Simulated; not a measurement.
Species: Ac. Configuration: [Rn] 6d1 7s2.

All-electron calculation, scalar-relativistic Kohn-Sham, BLYP, spin-polarised, spherical densities, finite nucleus; open shells are filled with parallel spins first (spin-orbit coupling, left out, can overturn this in heavy ions); Fermi nuclear charge, rms radius 5.6697 fm. Program: a radial shooting solver on a logarithmic mesh with Libxc functionals.

Energy parts (eV):
total: -699133.33
kinetic: 810706.70
electron-nucleus: -1759882.88
Hartree: 262173.82
exchange-correlation: -12130.97

Orbitals (lengths in bohr, moments of r in powers of bohr):
| orbital | occ. | eigenvalue (eV) | <r^2> | <1/r> |
|---|---|---|---|---|
| 1s up | 1 | -106998.5 | 0.0002873 | 115.7 |
| 1s down | 1 | -106998.5 | 0.0002873 | 115.7 |
| 2s up | 1 | -19755.25 | 0.004311 | 27.25 |
| 2s down | 1 | -19755.24 | 0.004311 | 27.25 |
| 2p up | 3 | -16600.58 | 0.003790 | 23.16 |
| 2p down | 3 | -16600.57 | 0.003790 | 23.16 |
| 3s up | 1 | -4926.191 | 0.02761 | 10.07 |
| 3s down | 1 | -4926.187 | 0.02761 | 10.07 |
| 3p up | 3 | -4042.232 | 0.02926 | 8.909 |
| 3p down | 3 | -4042.227 | 0.02926 | 8.909 |
| 3d up | 5 | -3233.250 | 0.02431 | 8.297 |
| 3d down | 5 | -3233.242 | 0.02431 | 8.297 |
| 4s up | 1 | -1223.432 | 0.1287 | 4.380 |
| 4s down | 1 | -1223.423 | 0.1287 | 4.380 |
| 4p up | 3 | -934.1561 | 0.1492 | 3.884 |
| 4p down | 3 | -934.1480 | 0.1492 | 3.884 |
| 4d up | 5 | -628.8860 | 0.1639 | 3.506 |
| 4d down | 5 | -628.8763 | 0.1639 | 3.506 |
| 4f up | 7 | -300.4319 | 0.1688 | 3.154 |
| 4f down | 7 | -300.4213 | 0.1688 | 3.154 |
| 5s up | 1 | -262.1718 | 0.5700 | 1.943 |
| 5s down | 1 | -262.1397 | 0.5700 | 1.943 |
| 5p up | 3 | -174.8052 | 0.7267 | 1.680 |
| 5p down | 3 | -174.7752 | 0.7267 | 1.680 |
| 5d up | 5 | -79.8090 | 1.050 | 1.371 |
| 5d down | 5 | -79.7815 | 1.050 | 1.371 |
| 6s up | 1 | -40.3674 | 2.865 | 0.8180 |
| 6s down | 1 | -40.2336 | 2.852 | 0.8199 |
| 6p up | 3 | -19.9889 | 4.419 | 0.6501 |
| 6p down | 3 | -19.7378 | 4.391 | 0.6527 |
| 6d up | 1 | -2.2125 | 14.99 | 0.3655 |
| 6d down | 0 | -1.8864 | 15.91 | 0.3596 |
| 7s up | 1 | -3.8942 | 21.05 | 0.2906 |
| 7s down | 1 | -3.6247 | 21.84 | 0.2854 |

The highest occupied level is 6d up at -2.213 eV. Summed over all electrons, <r^2> = 111.7 bohr^2, which gives a Langevin (diamagnetic) susceptibility term of -88.5 x 10^-6 cm^3/mol. The spin density at the nucleus is -0.096 e/bohr^3 (1s 0.010, 2s -0.184, 3s -0.004, 4s 0.157, 5s -0.087, 6s -5.474, 7s 5.487). The density falls to 0.001 e/bohr^3 at r = 5.53 bohr. For comparison, the ionisation energy in NIST's Atomic Spectra Database is 5.380 eV (measured). In exact Kohn-Sham theory the highest level is minus the ionisation energy, but local and semilocal functionals leave it too shallow, through self-interaction and a potential that decays too fast; potentials with the right tail come closer. Spin moment in Bohr magnetons: 1.

The calculation behind this needed 0.42 s of wall time on one thread (processor not recorded).
